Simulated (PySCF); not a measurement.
N₂O, singlet, geometry from GFN2-xTB.

Input for PySCF:
```python
from pyscf import gto, scf, dft

mol = gto.Mole()
mol.atom = '''
    N    -0.000000   -0.000000   -1.172245
    N    -0.000000   -0.000000   -0.066547
    O     0.000000    0.000000    1.083943
'''
mol.basis = 'cc-pvtz'
mol.charge = 0
mol.spin = 0
mol.verbose = 4
mol.build()

mf = dft.RKS(mol)
mf.xc = 'm062x'
mf.kernel()
```

**Question.** What is the computed HOMO-LUMO gap (PySCF with M062X/cc-pVTZ)?

**Answer.** 12.67 eV

**Question.** Predict the HOMO energy from M062X/cc-pVTZ.

**Answer.** -11.25 eV

**Question.** Give the number of basis functions at the level M062X/cc-pVTZ.

**Answer.** 90

**Question.** Estimate the dipole moment that M062X/cc-pVTZ returns for this input.

**Answer.** 0.07 D
